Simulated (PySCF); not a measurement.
## Computed properties of CH3Cl2Si, SMILES C[Si](Cl)Cl

CH3Cl2Si, SMILES C[Si](Cl)Cl (connectivity only; charge and spin as stated), charge +1, multiplicity 1. Geometry optimised at r2SCAN-D4/def2-SVP. The multiplicity is an assumed one; other spin states were not compared. The isomer is the one that the SMILES or the coordinates give; other isomers of the formula were not compared. The values are those of a single conformer. All values are computed for the isolated molecule unless a solvent is named; none is compared with measurement here.

**Structure.** All 15 harmonic modes at r2SCAN-D4/def2-SVP (PySCF) are real, so it is a minimum. With heavy atoms numbered as in [CH3:1][Si:2]([Cl:3])[Cl:4], the shortest bond between them is C1–Si2 at 1.816 Å and the longest Si2–Cl4 at 1.982 Å.

**Vibrations.** The strongest infrared lines (harmonic, unscaled, degenerate partners summed) lie at 835 cm⁻¹ (151 km/mol, H 57 %, Si 22 %, C 17 %), 693 cm⁻¹ (82 km/mol, Si 44 %, Cl 32 %, H 19 %), 819 cm⁻¹ (82 km/mol, Si 48 %, C 33 %, H 14 %). The softest mode is at 26 cm⁻¹ and the zero-point energy is 25.1 kcal/mol.

**Electronic structure.** CAM-B3LYP/def2-TZVPD (PySCF) places the frontier levels at -16.58 and -6.97 eV, a gap of 9.61 eV and a mean polarisability of 57.2 bohr³. PBE/def2-TZVPD (PySCF) at the same geometry gives -13.78 and -8.91 eV, so its gap is 4.74 eV narrower. An orbital gap is neither the optical nor the fundamental gap.

**Excitations.** TDDFT-PBE0/def2-SVPD (PySCF) has S1 at 5.52 eV (224 nm, f = 0.000, dark); the most intense of the 10 singlets computed lies at 7.51 eV (f = 0.11). T1 (TDA) is at 5.34 eV. TDDFT-PBE/def2-SVPD (PySCF) puts S1 at 4.92 eV. No vertical singlet excitation falls in the visible range (under 3.1 eV).

**NMR.** GIAO shifts at HF/pcSseg-1 (PySCF) (non-relativistic, atoms alike by connectivity averaged): ¹³C at 10.3 ppm against TMS; ¹H at 2.8 ppm against TMS; ²⁹Si at 195.0 ppm against TMS. Without spin–orbit terms, shifts of atoms bonded to Cl or Br come out too high.

**Solvation.** SMD-M06-2X/def2-SVP (PySCF) gives -56.2 kcal/mol in water, -34.8 kcal/mol in benzene, -58.3 kcal/mol in dimethylsulfoxide (1 M in both phases, gas-phase geometry); of these solvents dimethylsulfoxide holds the molecule best.
